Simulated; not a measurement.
The numbers below are computed, except where a source is named.
Species: Si2+. Configuration: [Ne] 3s2. Level of theory: scalar-relativistic Kohn-Sham, BLYP, spin-polarised, spherical densities, finite nucleus; Fermi nuclear charge, rms radius 3.1224 fm (a radial shooting solver on a logarithmic mesh with Libxc functionals).

Normalised radial functions P(r) = r R(r), r in bohr:

```
   r/bohr * 2s, o 2p, + 3s (the largest magnitude, 1.38, reaches the edge; | marks zero, & curves that meet)
  0.01047                             o +  *
  0.01331                             o +   *
  0.01679                             o +    *
  0.02134                             |o +    *
  0.02713                             |o +      *
  0.03449                             | o +      *
  0.04349                             | o +       *
  0.05529                             |   &        *
  0.07029                             |   +o      *
  0.08936                             |  +    o *
   0.1127                             | +    *  o
   0.1433                             + *           o
   0.1821                        *  + |                 o
   0.2315                *        +   |                    o
    0.292         *            +      |                       o
   0.3712   *                 +       |                         o
   0.4718  *                   +      |                        o
   0.5998     *                   +   |                     o
   0.7564          *                  |+               o
   0.9616                 *           |      +   o
    1.222                       *     |     o      +
    1.554                           * |  o           +
     1.96                            *|o             +
    2.491                             &          +
    3.167                             &      +
    4.026                             &  +
    5.078                             &+
    6.455                             &
```

2s: eigenvalue -160.62 eV, 1 radial node at r = 0.152 bohr, <r> = 0.568 bohr, 90 % of the charge inside 0.895 bohr. 2p: eigenvalue -116.93 eV, 0 radial nodes, <r> = 0.536 bohr, 90 % of the charge inside 0.902 bohr. 3s: eigenvalue -28.480 eV, 2 radial nodes at r = 0.149, 0.715 bohr, <r> = 1.95 bohr, 90 % of the charge inside 2.91 bohr.

The calculation behind this took 0.2 s (wall time) on one thread (processor not recorded).
